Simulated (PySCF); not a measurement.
PySCF job for In(H)(Me)2(SH2) (C2H9InS), SMILES S.[CH3][InH][CH3] (of its parts, which are bonded in the computed structure), neutral, multiplicity 1, TDA-PBE/def2-SVPD. The structure is a stationary point at PBE0-D3(BJ)/def2-SVP. The structure was generated by enumeration; whether it is a known compound was not checked. The def2 effective core potentials stand for the cores of In; spin–orbit coupling is left out.

```python
import numpy as np
from pyscf import gto, scf, dft, tdscf

mol = gto.M(
    atom='''
    In   -0.08353970   -0.40255726   -0.46229849
    H    -1.21040832   -1.69459552   -0.12757742
    C     2.03934031   -0.72648353   -0.07462974
    H     2.19968308   -1.33069434    0.83144319
    H     2.57476469    0.22942220    0.03547079
    H     2.49695100   -1.26745390   -0.91825538
    C    -0.69733714    1.31254163   -1.65184507
    H    -1.71297429    1.63785681   -1.38192435
    H    -0.70320637    1.04494719   -2.72029958
    H    -0.00534173    2.15803714   -1.52055299
    S    -0.51532320    0.87907731    2.11646192
    H    -0.02411879   -0.15863013    2.82786873
    H     0.67124851    1.52483039    2.12191087
    ''',
    basis='def2-SVPD',
    ecp={'In': 'def2-svp'},
    charge=0,
    spin=0,
    max_memory=1600,
    verbose=4,
)
mf = dft.RKS(mol, xc='pbe').density_fit(auxbasis='def2-universal-jkfit')
mf.grids.level = 3
mf.conv_tol = 1e-9
mf.max_cycle = 100
mf.kernel()
mf.grids = dft.Grids(mol).set(level=1).build(with_non0tab=True)  # coarser grid for the response kernel
td = tdscf.TDA(mf)
td.singlet = True
td.nstates = 10
td.conv_tol = 1e-4
td.positive_eig_threshold = 1e-6
td.kernel(x0=td.get_init_guess(mf, 15))
td.analyze()
tt = tdscf.TDA(mf)
tt.singlet = False
tt.nstates = 4
tt.conv_tol = 1e-4
tt.positive_eig_threshold = 1e-6
tt.kernel(x0=tt.get_init_guess(mf, 9))
tt.analyze(verbose=3)
```

Output:

```
PySCF version 2.14.0

[INPUT] verbose = 4
[INPUT] num. atoms = 13
[INPUT] num. electrons = 58
[INPUT] charge = 0
[INPUT] spin (= nelec alpha-beta = 2S) = 0
[INPUT] symmetry False subgroup None
[INPUT] Mole.unit = angstrom
[INPUT] Symbol           X                Y                Z      unit          X                Y                Z       unit  Magmom
[INPUT]  1 In    -0.083539700000  -0.402557260000  -0.462298490000 AA   -0.157867153528  -0.760722970855  -0.873617533900 Bohr   0.0
[INPUT]  2 H     -1.210408320000  -1.694595520000  -0.127577420000 AA   -2.287340223695  -3.202321424715  -0.241086383479 Bohr   0.0
[INPUT]  3 C      2.039340310000  -0.726483530000  -0.074629740000 AA    3.853794660686  -1.372854905707  -0.141029769347 Bohr   0.0
[INPUT]  4 H      2.199683080000  -1.330694340000   0.831443190000 AA    4.156798582040  -2.514647858109   1.571199917235 Bohr   0.0
[INPUT]  5 H      2.574764690000   0.229422200000   0.035470790000 AA    4.865600099301   0.433545124895   0.067030078522 Bohr   0.0
[INPUT]  6 H      2.496951000000  -1.267453900000  -0.918255380000 AA    4.718553536459  -2.395140746512  -1.735251180608 Bohr   0.0
[INPUT]  7 C     -0.697337140000   1.312541630000  -1.651845070000 AA   -1.317776211087   2.480344207790  -3.121534782513 Bohr   0.0
[INPUT]  8 H     -1.712974290000   1.637856810000  -1.381924350000 AA   -3.237052266521   3.095100802154  -2.611458546368 Bohr   0.0
[INPUT]  9 H     -0.703206370000   1.044947190000  -2.720299580000 AA   -1.328867448350   1.974664003734  -5.140621182969 Bohr   0.0
[INPUT] 10 H     -0.005341730000   2.158037140000  -1.520552990000 AA   -0.010094406731   4.078099161240  -2.873428708989 Bohr   0.0
[INPUT] 11 S     -0.515323200000   0.879077310000   2.116461920000 AA   -0.973819713634   1.661215358219   3.999533381871 Bohr   0.0
[INPUT] 12 H     -0.024118790000  -0.158630130000   2.827868730000 AA   -0.045577907556  -0.299767500804   5.343897415922 Bohr   0.0
[INPUT] 13 H      0.671248510000   1.524830390000   2.121910870000 AA    1.268475845422   2.881511823514   4.009830405038 Bohr   0.0

nuclear repulsion = 251.6136145208
number of shells = 75
number of NR pGTOs = 262
number of NR cGTOs = 171
basis = def2-SVPD
ecp = {'In': 'def2-svp'}


[settings echo left out]
init E= -647.770285277635
  HOMO = -0.585343237549658  LUMO = -0.501916857171769  gap/eV = 2.27015
cycle= 1 E= -667.368192409823  delta_E= -19.6  |g|= 2.73  |ddm|= 16.4
  HOMO = 0.0438001371839089  LUMO = 0.0493564240599264  gap/eV = 0.15119
cycle= 2 E= -610.298345779944  delta_E= 57.1  |g|= 8.42  |ddm|= 37.1
  HOMO = -0.235061612380333  LUMO = -0.195057041370244  gap/eV = 1.08858
cycle= 3 E= -668.695849688896  delta_E= -58.4  |g|= 1.37  |ddm|= 35.9
  HOMO = -0.200266106025526  LUMO = -0.188061920814321  gap/eV = 0.33209
cycle= 4 E= -668.561842767696  delta_E= 0.134  |g|= 1.42  |ddm|= 4.22
  HOMO = -0.208967910548285  LUMO = -0.0427451742757566  gap/eV = 4.52315
cycle= 5 E= -669.407540010889  delta_E= -0.846  |g|= 0.379  |ddm|= 2.87
  HOMO = -0.197829437755403  LUMO = -0.0377692124233007  gap/eV = 4.35546
cycle= 6 E= -669.413712894187  delta_E= -0.00617  |g|= 0.345  |ddm|= 0.926
  HOMO = -0.214131245530408  LUMO = -0.0460912258287961  gap/eV = 4.57260
cycle= 7 E= -669.448550420009  delta_E= -0.0348  |g|= 0.0579  |ddm|= 0.477
  HOMO = -0.213356779536218  LUMO = -0.0466875944170951  gap/eV = 4.53530
cycle= 8 E= -669.449648507414  delta_E= -0.0011  |g|= 0.0159  |ddm|= 0.107
  HOMO = -0.211797757544088  LUMO = -0.0464415519944265  gap/eV = 4.49957
cycle= 9 E= -669.449716381688  delta_E= -6.79e-05  |g|= 0.00687  |ddm|= 0.0284
  HOMO = -0.212218170531329  LUMO = -0.0463523367946453  gap/eV = 4.51344
cycle= 10 E= -669.449731995312  delta_E= -1.56e-05  |g|= 0.00175  |ddm|= 0.0119
  HOMO = -0.212054651090581  LUMO = -0.0464604571851156  gap/eV = 4.50605
cycle= 11 E= -669.449732946472  delta_E= -9.51e-07  |g|= 0.000577  |ddm|= 0.00294
  HOMO = -0.212090266926491  LUMO = -0.0464858691230322  gap/eV = 4.50633
cycle= 12 E= -669.449733065349  delta_E= -1.19e-07  |g|= 0.000104  |ddm|= 0.00104
  HOMO = -0.212085419972856  LUMO = -0.0464882902875563  gap/eV = 4.50613
cycle= 13 E= -669.449733068706  delta_E= -3.36e-09  |g|= 3e-05  |ddm|= 0.000206
  HOMO = -0.212085618731314  LUMO = -0.0464855819183995  gap/eV = 4.50621
cycle= 14 E= -669.449733069045  delta_E= -3.39e-10  |g|= 8.34e-06  |ddm|= 5.98e-05
  HOMO = -0.212086403673559  LUMO = -0.0464851946470184  gap/eV = 4.50624
Extra cycle  E= -669.449733069029  delta_E= 1.65e-11  |g|= 1.05e-05  |ddm|= 2.75e-05
converged SCF energy = -669.449733069029
tot grids = 47016
Overwritten attributes  positive_eig_threshold  of <class 'pyscf.tdscf.rks.TDA'>


******** <class 'pyscf.tdscf.rks.TDA'> for <class 'pyscf.df.df_jk.DFRKS'> ********
nstates = 10 singlet
deg_eia_thresh = 1.000e-03
wfnsym = None
conv_tol = 0.0001
eigh lindep = 1e-12
eigh level_shift = 0
eigh max_cycle = 100


Excitation energies (eV)
[4.52064176 4.53483295 4.75844954 4.80143045 5.07779957 5.35139136
 6.01761328 6.14118444 6.1435458  6.18800044]

** Singlet excitation energies and oscillator strengths **
Excited State   1:      4.52064 eV    274.26 nm  f=0.0029
      29 -> 30       -0.70094
Excited State   2:      4.53483 eV    273.40 nm  f=0.0015
      29 -> 31       -0.70080
Excited State   3:      4.75845 eV    260.56 nm  f=0.0009
      28 -> 30        0.64239
      28 -> 31        0.29348
Excited State   4:      4.80143 eV    258.22 nm  f=0.0075
      28 -> 30        0.29214
      28 -> 31       -0.64142
Excited State   5:      5.07780 eV    244.17 nm  f=0.0075
      29 -> 32        0.70297
Excited State   6:      5.35139 eV    231.69 nm  f=0.0008
      28 -> 32       -0.70093
Excited State   7:      6.01761 eV    206.04 nm  f=0.0592
      28 -> 33        0.13967
      28 -> 34       -0.13770
      29 -> 33        0.55706
      29 -> 34       -0.32690
      29 -> 35        0.14491
Excited State   8:      6.14118 eV    201.89 nm  f=0.0370
      27 -> 30        0.16879
      27 -> 31        0.24909
      28 -> 33       -0.27937
      29 -> 33        0.26643
      29 -> 34        0.45415
      29 -> 35        0.15054
Excited State   9:      6.14355 eV    201.81 nm  f=0.0177
      27 -> 30       -0.39550
      27 -> 31       -0.49813
      28 -> 33       -0.17385
      29 -> 33        0.10866
      29 -> 34        0.21101
Excited State  10:      6.18800 eV    200.36 nm  f=0.1070
      27 -> 30       -0.54670
      27 -> 31        0.42138

** Transition electric dipole moments (AU) **
state          X           Y           Z        Dip. S.      Osc.
  1        -0.1133      0.0471     -0.1038      0.0258      0.0029
  2        -0.0536      0.0475     -0.0930      0.0138      0.0015
  3         0.0260     -0.0613     -0.0536      0.0073      0.0009
  4        -0.0419      0.0974      0.2284      0.0634      0.0075
  5         0.1770     -0.1072      0.1328      0.0605      0.0075
  6        -0.0276      0.0214      0.0671      0.0057      0.0008
  7         0.4348     -0.3729      0.2705      0.4013      0.0592
  8         0.3436     -0.2432      0.2622      0.2459      0.0370
  9         0.1718     -0.2596     -0.1436      0.1175      0.0177
 10         0.2144     -0.2950     -0.7569      0.7060      0.1070

WARN: ECP detected. Skipping calculation of transition velocity and magnetic dipole moments, which have not yet been implemented.



******** <class 'pyscf.tdscf.rks.TDA'> for <class 'pyscf.df.df_jk.DFRKS'> ********
nstates = 4 triplet
deg_eia_thresh = 1.000e-03
wfnsym = None
conv_tol = 0.0001
eigh lindep = 1e-12
eigh level_shift = 0
eigh max_cycle = 100


Excitation energies (eV)
[4.47441035 4.51071885 4.68801182 4.74267186]

** Triplet excitation energies and oscillator strengths **
Excited State   1:      4.47441 eV    277.10 nm  f=0.0000
Excited State   2:      4.51072 eV    274.87 nm  f=0.0000
Excited State   3:      4.68801 eV    264.47 nm  f=0.0000
Excited State   4:      4.74267 eV    261.42 nm  f=0.0000
```

The calculation finished and met its thresholds.
